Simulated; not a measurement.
The californium ion Cf2+, 96 electrons, occupied as [Rn] 5f10 (the NIST ground configuration). Method: Dirac Kohn-Sham, PBE, spin-unpolarised, spherical densities, finite nucleus; open shells fill j = l - 1/2 first; Fermi nuclear charge, rms radius 5.84 fm (estimated from 0.836 A^(1/3) + 0.57 fm); computed with a radial shooting solver on a logarithmic mesh with Libxc functionals. Some entries of the table are withheld. Estimate them.

| orbital | occ. | eigenvalue (eV) | <1/r> (bohr^-1) |
|---|---|---|---|
| 1s1/2 | 2 | -135120.6 | 137.7 |
| 2s1/2 | 2 | -25872.11 | 35.37 |
| 2p1/2 | 2 | -25038.95 | 35.41 |
| 2p3/2 | 4 | -19773.12 | 24.53 |
| 3s1/2 | 2 | -6670.191 | 12.77 |
| 3p1/2 | 2 | -6281.585 | 12.70 |
| 3p3/2 | 4 | -5048.287 | 9.809 |
| 3d3/2 | 4 | -4433.093 | 9.713 |
| 3d5/2 | 6 | -4192.467 | 9.171 |
| 4s1/2 | 2 | -1769.632 | 5.481 |
| 4p1/2 | 2 | -1589.379 | (1) |
| 4p3/2 | 4 | -1257.718 | (2) |
| 4d3/2 | 4 | -971.6746 | 4.213 |
| 4d5/2 | 6 | -912.1393 | 4.022 |
| 4f5/2 | 6 | (3) | 3.778 |
| 4f7/2 | 8 | (4) | 3.706 |
| 5s1/2 | 2 | -412.9781 | 2.477 |
| 5p1/2 | 2 | (5) | 2.366 |
| 5p3/2 | 4 | (6) | 1.989 |
| 5d3/2 | 4 | -147.2105 | 1.769 |
| 5d5/2 | 6 | -134.7073 | 1.693 |
| 6s1/2 | 2 | -69.9386 | 1.028 |
| 6p1/2 | 2 | (7) | 0.9100 |
| 6p3/2 | 4 | (8) | 0.7468 |
| 5f5/2 | 6 | -18.8756 | 1.155 |
| 5f7/2 | 4 | -17.2567 | 1.117 |
| 7s1/2 | 0 | -15.3299 | 0.3793 |
| 6d3/2 | 0 | -13.5490 | 0.4828 |
| 6d5/2 | 0 | -12.7989 | 0.4567 |
| 7p1/2 | 0 | -11.1650 | 0.3184 |
| 7p3/2 | 0 | -9.5585 | 0.2806 |

Answer. 
(1) 4p1/2 <1/r> (bohr^-1): 5.376
(2) 4p3/2 <1/r> (bohr^-1): 4.387
(3) 4f5/2 eigenvalue (eV): -535.3049
(4) 4f7/2 eigenvalue (eV): -518.9900
(5) 5p1/2 eigenvalue (eV): -339.3954
(6) 5p3/2 eigenvalue (eV): -255.2081
(7) 6p1/2 eigenvalue (eV): -48.3273
(8) 6p3/2 eigenvalue (eV): -35.3737

Cost: the run behind this took 0.29 s of wall time on one thread of Arm Neoverse N1. The host was shared with other jobs.
